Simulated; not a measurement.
Reaction (substitution at a C–Se bond): `FC[Se][SiH3]` + `S[SiH2]Cl` → `FCS[SiH2]Cl` + `[SiH3][SeH]`

Isolated molecules relaxed with PBE0-D4/def2-TZVP; ΔE leaves out vibrations. CCSD(T)/CBS adds triple-zeta CCSD(T) − MP2 to the extrapolated MP2 energy (def2 sets, frozen cores). Functionals use def2-TZVPP. For Se outer-core shells are correlated without core-valence functions, which leaves a few kJ/mol of doubt a bond. Scalar relativity is left out up to krypton. One conformer a species, not always the lowest.

```csv
level,ΔE (kJ/mol),difference from CCSD(T)/CBS
PBE-D4,0.6,-0.3
r2SCAN-D4,0.0,-0.9
PBE0-D4,-0.6,-1.5
ωB97M-V,-0.4,-1.3
PBE,1.5,0.6
PBE0,0.3,-0.6
HF/def2-TZVPP,-0.7,-1.6
MP2/def2-TZVPP,3.5,2.6
SCS-MP2/def2-TZVPP,3.5,2.6
CCSD(T)/def2-TZVPP,2.9,2.0
HF/def2-QZVPP,-0.7,-1.6
MP2/def2-QZVPP,2.4,1.5
SCS-MP2/def2-QZVPP,2.4,1.5
HF/CBS(def2),-0.7,-1.6
MP2/CBS(def2),1.5,0.6
CCSD/CBS(def2),0.9,0.0
CCSD(T)/CBS,0.9,0
```

Largest T1 diagnostic among the species: 0.011.

In def2-TZVPP, CCSD(T) changes the Hartree–Fock value by +3.6 kJ/mol (the triples alone add +0.0 kJ/mol) and MP2 changes it by +4.2 kJ/mol.

CCSD(T)/CBS has its own doubt, a few kJ/mol and more with outer-core shells, so smaller differences from it don't rank the levels.

Wall times of runs on species here (6 to 9 atoms): PBE-D4/def2-TZVPP single point (4 runs), 1.1 to 2.6 s each; CCSD(T)/def2-TZVPP single point (4 runs), 10 s to 2.3 min each. They ran on 2 to 4 threads of AMD EPYC 7B13 or Arm Neoverse V1 (where recorded). Some hosts were shared, so the times are rough. The program was a development build.
